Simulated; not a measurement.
`F[Si](F)(Cl)O[SiH3]` + `[CH3][AlH][NH][SiH2]Cl` → `F[Si](F)(Cl)N[SiH2]Cl` + `[CH3][AlH][O][SiH3]`  (redistribution)

Computed with an electronic-structure code on PBE0-D4/def2-TZVP structures; ΔE is electronic, products minus reactants. CCSD(T)/CBS adds triple-zeta CCSD(T) − MP2 to the extrapolated MP2 energy (def2 sets, frozen cores). This one scheme is used for every species. Functionals use def2-TZVPP. B3LYP here is the variant with VWN-RPA as its local correlation; programs differ in this. Each species was taken in one conformer, which may not be the lowest.

```json
{"level": "PBE-D4", "ΔE (kcal/mol)": "-1.1", "difference from CCSD(T)/CBS": "-0.9"}
{"level": "r2SCAN-D4", "ΔE (kcal/mol)": "-0.7", "difference from CCSD(T)/CBS": "-0.5"}
{"level": "PBE0-D4", "ΔE (kcal/mol)": "-0.8", "difference from CCSD(T)/CBS": "-0.6"}
{"level": "B3LYP-D4", "ΔE (kcal/mol)": "-1.0", "difference from CCSD(T)/CBS": "-0.8"}
{"level": "ωB97M-V", "ΔE (kcal/mol)": "-0.8", "difference from CCSD(T)/CBS": "-0.6"}
{"level": "B2PLYP", "ΔE (kcal/mol)": "-0.5", "difference from CCSD(T)/CBS": "-0.3"}
{"level": "B3LYP", "ΔE (kcal/mol)": "-0.5", "difference from CCSD(T)/CBS": "-0.3"}
{"level": "HF/def2-TZVPP", "ΔE (kcal/mol)": "0.4", "difference from CCSD(T)/CBS": "0.6"}
{"level": "MP2/def2-TZVPP", "ΔE (kcal/mol)": "-0.5", "difference from CCSD(T)/CBS": "-0.3"}
{"level": "CCSD/def2-TZVPP", "ΔE (kcal/mol)": "-0.1", "difference from CCSD(T)/CBS": "0.1"}
{"level": "HF/def2-QZVPP", "ΔE (kcal/mol)": "0.6", "difference from CCSD(T)/CBS": "0.8"}
{"level": "MP2/def2-QZVPP", "ΔE (kcal/mol)": "-0.4", "difference from CCSD(T)/CBS": "-0.2"}
{"level": "SCS-MP2/def2-QZVPP", "ΔE (kcal/mol)": "-0.3", "difference from CCSD(T)/CBS": "-0.1"}
{"level": "HF/CBS(def2)", "ΔE (kcal/mol)": "0.6", "difference from CCSD(T)/CBS": "0.8"}
{"level": "MP2/CBS(def2)", "ΔE (kcal/mol)": "-0.4", "difference from CCSD(T)/CBS": "-0.2"}
{"level": "CCSD/CBS(def2)", "ΔE (kcal/mol)": "-0.1", "difference from CCSD(T)/CBS": "0.1"}
{"level": "CCSD(T)/CBS", "ΔE (kcal/mol)": "-0.2", "difference from CCSD(T)/CBS": "0"}
```

Largest T1 diagnostic among the species: 0.011.

CCSD(T)/CBS has its own doubt, a few kJ/mol and more with outer-core shells, so smaller differences from it don't rank the levels.

Wall times of runs on species here (9 to 12 atoms): PBE-D4/def2-TZVPP single point (4 runs), 2.6 to 4.4 s each on 2 to 4 threads, plus one NVIDIA H100 GPU for one of the runs; B3LYP-D4/def2-TZVPP single point (4 runs), 6 to 9 s each on 2 to 4 threads, plus one NVIDIA H100 GPU for one of the runs; PBE0-D4/def2-TZVP relaxation (4 runs), 18 s to 5.7 min each on 2 to 4 threads, plus one NVIDIA H100 GPU for one of the runs; PBE0-D4/def2-TZVP vibrational analysis (3 runs), 2.7 to 3.6 min each on 2 to 4 threads, plus one NVIDIA H100 GPU for one of the runs. They ran on Arm Neoverse V1 or Intel Xeon Platinum 8259CL (where recorded). Some hosts and some GPUs were shared, and the program was a development build.
